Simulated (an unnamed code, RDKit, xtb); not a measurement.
Species: C6H12, net charge 0, singlet state. SMILES: C=C(C)CCC

Atoms: C1, C2, C3, C4, C5, C6, H7, H8, H9, H10, H11, H12, H13, H14, H15, H16, H17, H18. Bonds: C1-C2, C1-H7, C1-H8, C1-H9, C2-C3, C2-H10, C2-H11, C3-C4, C3-H12, C3-H13, C4-C5, C4-C6, C5-H14, C5-H15, C6-H16, C6-H17, C6-H18.

Optimised bond lengths (Å) and angles (degrees) at several levels: GFN-FF with xtb; MMFF94 with RDKit; UFF with RDKit; GFN2-xTB with xtb; HF/def2-TZVP with the unnamed code; SVWN5/def2-TZVP with the unnamed code; r2SCAN/def2-TZVP with the unnamed code.

```tsv
coordinate	GFN-FF	MMFF94	UFF	GFN2-xTB	HF/def2-TZVP	SVWN5/def2-TZVP	r2SCAN/def2-TZVP
C1-C2	1.520	1.521	1.526	1.523	1.525	?	1.523
C1-H7	1.092	1.095	1.111	1.088	1.085	?	1.094
C1-H8	1.093	1.095	1.110	1.088	1.085	?	1.092
C2-C3	1.530	1.531	1.533	1.533	1.532	?	1.533
C2-H11	1.098	1.097	1.112	1.092	1.086	?	1.096
C3-C4	1.501	1.512	1.512	1.504	1.510	?	1.504
C3-H12	1.096	1.097	1.112	1.093	1.089	?	1.100
C4-C5	1.323	1.343	1.341	1.323	1.319	?	1.333
C2-C1-H7	111.2	111.0	110.3	110.6	111.2	?	111.0
C2-C1-H8	112.1	110.3	109.6	110.6	111.1	112.1	111.5
H7-C1-H8	107.5	108.1	108.7	108.4	107.8	?	107.8
H7-C1-H9	107.1	108.3	109.3	108.3	107.7	?	107.5
C1-C2-C3	112.8	111.4	111.2	111.6	112.4	112.1	112.1
```

Q: Fill in the missing entries.

A: 
- C1-C2, SVWN5/def2-TZVP: 1.507
- C1-H7, SVWN5/def2-TZVP: 1.103
- C1-H8, SVWN5/def2-TZVP: 1.101
- C2-C3, SVWN5/def2-TZVP: 1.516
- C2-H11, SVWN5/def2-TZVP: 1.106
- C3-C4, SVWN5/def2-TZVP: 1.489
- C3-H12, SVWN5/def2-TZVP: 1.110
- C4-C5, SVWN5/def2-TZVP: 1.331
- C2-C1-H7, SVWN5/def2-TZVP: 111.1
- H7-C1-H8, SVWN5/def2-TZVP: 107.6
- H7-C1-H9, SVWN5/def2-TZVP: 107.2
